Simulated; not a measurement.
`BN(C)[SiH2][SiH3]` + CH₃NH₂ → `BNC` + `CN[SiH2][SiH3]`  (ligand exchange at a B–N bond)

Gas-phase electronic energies from the program, PBE0-D4/def2-TZVP geometries. CCSD(T)/CBS is the MP2 limit (def2-TZVPP, def2-QZVPP) plus CCSD(T) − MP2 in def2-TZVPP, frozen cores. Functionals use def2-TZVPP. One conformer a species, not always the lowest.

```
             level  ΔE (eV)
        r2SCAN0-D4    -0.09
      CAM-B3LYP-D4    -0.11
   CCSD/def2-TZVPP    -0.05
CCSD(T)/def2-TZVPP    -0.03
```

Q: What does CCSD(T)/CBS give? (Estimate.)

A: Computed: -0.04 eV. The listed levels differ from it by -0.05, -0.07, -0.01, 0.01 eV.

Largest T1 diagnostic among the species: 0.013.

The D4 term adds +0.06 eV with B3LYP and +0.03 eV with PBE0; it sums over pairs of atoms, weighted by their polarisabilities, and B3LYP, whose exchange is more repulsive, gets the larger term. In def2-TZVPP, CCSD(T) changes the Hartree–Fock value by +0.10 eV (the triples alone add +0.02 eV) and MP2 changes it by +0.11 eV.

B3LYP here is the variant with VWN-RPA as its local correlation; programs differ in this.

CCSD(T)/CBS has its own doubt, a few kJ/mol and more with outer-core shells, so smaller differences from it don't rank the levels.

Wall times of runs on species here (7 to 15 atoms): PBE0-D4/def2-TZVPP single point (4 runs), 0.85 to 4.6 s each; PBE0-D4/def2-TZVP vibrational analysis (4 runs), 25 s to 4.5 min each. They ran on 2 to 4 threads of Arm Neoverse V1 or Arm Neoverse V2 (where recorded). Some hosts were shared, so the times are rough. The program was a development build.
